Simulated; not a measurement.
Species: Tc0.5+. Configuration: [Kr] 5s2 4d(up 4, down 0.5) (fractional occupations, a model configuration).

All-electron calculation, scalar-relativistic Kohn-Sham, PBE, spin-polarised, spherical densities, point nucleus. Program: a radial shooting solver on a logarithmic mesh with Libxc functionals.

Energy parts (eV):
total: -116614.496
kinetic: 120415.452
electron-nucleus: -280822.730
Hartree: 47279.058
exchange-correlation: -3486.276

Orbitals (lengths in bohr, moments of r in powers of bohr; <r^-3> diverges for s and p1/2; r(90%) holds 90 % of the orbital's charge):
| orbital | occ. | eigenvalue (eV) | <r^-3> | <r^2> | r(90%) |
|---|---|---|---|---|---|
| 1s down | 1 | -20874.02 | - | 0.001586 | 0.0614 |
| 1s up | 1 | -20874.01 | - | 0.001586 | 0.0614 |
| 2s up | 1 | -2982.979 | - | 0.02638 | 0.231 |
| 2s down | 1 | -2982.524 | - | 0.02638 | 0.231 |
| 2p up | 3 | -2670.205 | 2769 | 0.02076 | 0.212 |
| 2p down | 3 | -2669.865 | 2769 | 0.02076 | 0.212 |
| 3s up | 1 | -524.0936 | - | 0.1976 | 0.613 |
| 3s down | 1 | -523.8595 | - | 0.1976 | 0.613 |
| 3p up | 3 | -421.4548 | 468.2 | 0.2017 | 0.629 |
| 3p down | 3 | -421.1885 | 467.9 | 0.2016 | 0.628 |
| 3d up | 5 | -255.4398 | 62.67 | 0.1911 | 0.636 |
| 3d down | 5 | -255.0209 | 62.64 | 0.1909 | 0.636 |
| 4s up | 1 | -79.6868 | - | 1.267 | 1.54 |
| 4s down | 1 | -77.3769 | - | 1.257 | 1.53 |
| 4p up | 3 | -51.6509 | 69.89 | 1.566 | 1.73 |
| 4p down | 3 | -49.1624 | 71.02 | 1.558 | 1.73 |
| 4d up | 4 | -12.5347 | 5.164 | 3.223 | 2.60 |
| 4d down | 0.5 | -10.1007 | 5.007 | 3.512 | 2.74 |
| 5s up | 1 | -9.0781 | - | 10.43 | 4.47 |
| 5s down | 1 | -8.0914 | - | 11.51 | 4.71 |

The highest occupied level is 5s down at -8.091 eV. Spin moment in Bohr magnetons: 3.5.

Run time: the calculation behind this took 0.2 s of wall time on one thread (processor not recorded).
